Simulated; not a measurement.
Reactions of BH8NSi2, SMILES `BN[SiH2][SiH3]`.

Calculated with an electronic-structure code (gas phase, PBE0-D4/def2-TZVP geometries, no zero-point term in ΔE). CCSD(T)/CBS adds triple-zeta CCSD(T) − MP2 to the extrapolated MP2 energy (def2 sets, frozen cores). This one scheme is used for every species, atoms too. Functionals use def2-TZVPP. Open shells (•) are unrestricted, without spin–orbit coupling. Spin–orbit coupling would lower the free atoms: a little for B, Si. For Ga, Ge outer-core shells are correlated without core-valence functions, so the limit isn't a true one: a few kJ/mol of doubt a bond, and 10 to 20 or more in all where bonds break to atoms. Scalar relativity is left out up to krypton. One conformer a species, not always the lowest.

```json
{"reaction": "`BN[SiH2][SiH3]` + `BO[SiH2]S` → `BO[SiH2]S[SiH3]` + `BN[SiH3]`", "B2PLYP (kcal/mol)": "-15.1"}
{"reaction": "`BN[SiH2][SiH3]` + `[NH2][GeH3]` → `[SiH3][SiH2][NH][GeH3]` + `BN`", "B2PLYP (kcal/mol)": "-4.4"}
{"reaction": "`BN[SiH2][SiH3]` + `C[SiH2]N` → `BN[SiH2]C` + `N[SiH2][SiH3]`", "B2PLYP (kcal/mol)": "-0.5"}
{"reaction": "`BN[SiH2][SiH3]` + `[NH2][GaH2]` → `[NH2][GaH][SiH2][SiH3]` + `BN`", "B2PLYP (kcal/mol)": "1.3"}
{"reaction": "`BN[SiH2][SiH3]` → B• + 8 H• + N• + 2 Si•", "B2PLYP (kcal/mol)": "922.5"}
{"reaction": "`BN[SiH2][SiH3]` + CH₃NH₂ → `BN[SiH2]NC` + SiH₄", "B2PLYP (kcal/mol)": "-17.5"}
{"reaction": "`BN[SiH2][SiH3]` + `O=CO` → `O=CO[SiH2][SiH3]` + `BN`", "B2PLYP (kcal/mol)": "-10.5"}
{"reaction": "`BN[SiH2][SiH3]` + `N=C(N)O` → `N=C(N)O[SiH3]` + `BN[SiH3]`", "B2PLYP (kcal/mol)": "-20.9"}
{"reaction": "`BN[SiH2][SiH3]` + H–F → `BN[SiH2]F` + SiH₄", "B2PLYP (kcal/mol)": "-39.1"}
{"reaction": "`BN[SiH2][SiH3]` → `B[NH]`• + `[SiH2][SiH3]`•", "B2PLYP (kcal/mol)": "105.3"}
```

Q: Give the CCSD(T)/CBS values in the same order. (An estimate is asked.)

A: The calculation gave: -15.9, -4.5, -0.5, 0.5, 930.7, -16.9, -10.5, -20.1, -36.4, 110.5 kcal/mol.

Largest T1 diagnostic: 0.030, for `B[NH]`•, so its coupled-cluster energy is less sure.

Wall-clock times of runs on species here (2 to 14 atoms): PBE0-D4/def2-TZVPP single point (23 runs), 0.15 to 7.5 s each on 2 to 4 threads; PBE0-D4/def2-TZVP relaxation (23 runs), 0.76 s to 1.7 min each on 2 to 4 threads; CCSD(T)/def2-TZVPP single point (23 runs), 0.25 s to 4.5 min each on 2 to 4 threads, plus one NVIDIA H100 GPU for 2 of the runs; PBE0-D4/def2-TZVP vibrational analysis (19 runs), 1.2 s to 3.8 min each on 2 to 4 threads. They ran on various AMD EPYC, Arm Neoverse and Intel Xeon processors (where recorded). Some hosts and some GPUs were shared, so the times are rough. The program was a development build.
